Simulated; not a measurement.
Species: Hf+. Configuration: [Xe] 4f14 5d(up 0.75, down 0.25) 6s2 (fractional occupations, a model configuration). Calculated with a radial shooting solver on a logarithmic mesh with Libxc functionals: scalar-relativistic Kohn-Sham, PBEsol, spin-polarised, spherical densities, finite nucleus; Fermi nuclear charge, rms radius 5.347 fm.

Local quantities along the radius. ELF = 1/(1 + alpha^2) is the electron localisation function; alpha = (tau - tau_W)/tau_unif compares the Pauli kinetic energy density with that of the uniform gas (summed over spins). tau is taken from the large components.

r (bohr)	ELF	alpha
0.001735	0.999	0.02688
0.002352	0.999	0.03072
0.003187	0.999	0.03715
0.00432	0.998	0.04827
0.005854	0.995	0.06874
0.007934	0.988	0.1099
0.01075	0.961	0.2018
0.01457	0.847	0.4249
0.01975	0.542	0.9185
0.02677	0.333	1.417
0.03628	0.457	1.090
0.04916	0.704	0.6489
0.06663	0.705	0.6470
0.08958	0.422	1.170
0.1214	0.410	1.199
0.1645	0.704	0.6486
0.223	0.586	0.8403
0.3022	0.261	1.681
0.4096	0.638	0.7533
0.5551	0.669	0.7038
0.7523	0.394	1.240
1.02	0.427	1.157
1.382	0.552	0.9014
1.873	0.279	1.609
2.538	0.213	1.921
3.44	0.613	0.7948
4.662	0.687	0.6745
6.318	0.243	1.766
8.563	0.006	13.16

On this mesh the ELF has minima near r = 0.027, 0.10, 0.30, 0.88, 2.2 bohr, which separate the shells, and maxima near 0.057 (0.74), 0.19 (0.72), 0.48 (0.71), 1.4 (0.55), 4.0 (0.72).

Run time: the calculation behind this took 0.3 s (wall time) on one thread (processor not recorded).
